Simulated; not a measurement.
All-electron atom: Ts I in [Rn] 5f14 6d10 7s2 7p5 (a chosen configuration; the ground configuration is not known).

Method: Dirac Kohn-Sham, PBEsol, spin-unpolarised, spherical densities, finite nucleus; open shells fill j = l - 1/2 first; Fermi nuclear charge, rms radius 6.13 fm (estimated from 0.836 A^(1/3) + 0.57 fm); computed with a radial shooting solver on a logarithmic mesh with Libxc functionals.

Energy parts (hartree):
total: -53514.5921
kinetic: 80760.0687
electron-nucleus: -152234.6523
Hartree: 18718.8412
exchange-correlation: -758.8497

Orbitals (lengths in bohr, moments of r in powers of bohr; <r^-3> diverges for s and p1/2):
\begin{tabular}{lrrrrr}
orbital & occ. & eigenvalue (hartree) & <r^2> & <r^4> & <r^-3> \\ \hline
1s1/2 & 2 & -7942.757 & 0.0001198 & 4.669e-08 & - \\
2s1/2 & 2 & -1651.004 & 0.001684 & 5.392e-06 & - \\
2p1/2 & 2 & -1617.763 & 0.001051 & 2.686e-06 & - \\
2p3/2 & 4 & -1102.587 & 0.002198 & 9.594e-06 & 88060 \\
3s1/2 & 2 & -447.3443 & 0.01128 & 0.0001973 & - \\
3p1/2 & 2 & -429.2483 & 0.009710 & 0.0001553 & - \\
3p3/2 & 4 & -303.7011 & 0.01569 & 0.0003869 & 24480 \\
3d3/2 & 4 & -273.5425 & 0.01142 & 0.0002301 & 4450 \\
3d5/2 & 6 & -253.4165 & 0.01291 & 0.0002868 & 2836 \\
4s1/2 & 2 & -130.9767 & 0.05072 & 0.003688 & - \\
4p1/2 & 2 & -121.6855 & 0.04866 & 0.003478 & - \\
4p3/2 & 4 & -85.37490 & 0.07239 & 0.007561 & 7331 \\
4d3/2 & 4 & -70.55084 & 0.06812 & 0.007034 & 1316 \\
4d5/2 & 6 & -65.00192 & 0.07467 & 0.008399 & 805.0 \\
4f5/2 & 6 & -45.61653 & 0.06291 & 0.006619 & 222.2 \\
4f7/2 & 8 & -43.95998 & 0.06574 & 0.007184 & 199.2 \\
5s1/2 & 2 & -35.78996 & 0.1930 & 0.05159 & - \\
5p1/2 & 2 & -31.46901 & 0.1976 & 0.05488 & - \\
5p3/2 & 4 & -20.71309 & 0.2888 & 0.1168 & 2168 \\
5d3/2 & 4 & -14.32637 & 0.3190 & 0.1476 & 357.3 \\
5d5/2 & 6 & -12.85842 & 0.3494 & 0.1770 & 213.9 \\
5f5/2 & 6 & -5.21095 & 0.4438 & 0.3150 & 46.54 \\
5f7/2 & 8 & -4.87465 & 0.4647 & 0.3459 & 41.06 \\
6s1/2 & 2 & -7.44003 & 0.7575 & 0.7942 & - \\
6p1/2 & 2 & -5.76296 & 0.8398 & 0.9925 & - \\
6p3/2 & 4 & -3.24804 & 1.306 & 2.427 & 478.6 \\
6d3/2 & 4 & -1.23198 & 1.947 & 5.876 & 57.77 \\
6d5/2 & 6 & -1.00246 & 2.222 & 7.768 & 32.72 \\
7s1/2 & 2 & -0.86466 & 4.004 & 23.65 & - \\
7p1/2 & 2 & -0.44752 & 5.576 & 48.93 & - \\
7p3/2 & 3 & -0.16842 & 11.56 & 225.0 & 42.49 \\
\end{tabular}

The highest occupied level is 7p3/2 at -4.583 eV. Summed over all electrons, <r^2> = 97.41 bohr^2, which gives a Langevin (diamagnetic) susceptibility term of -77.1 x 10^-6 cm^3/mol.

Time and hardware: the calculation behind this needed 0.29 s (wall time) on one thread (processor not recorded).
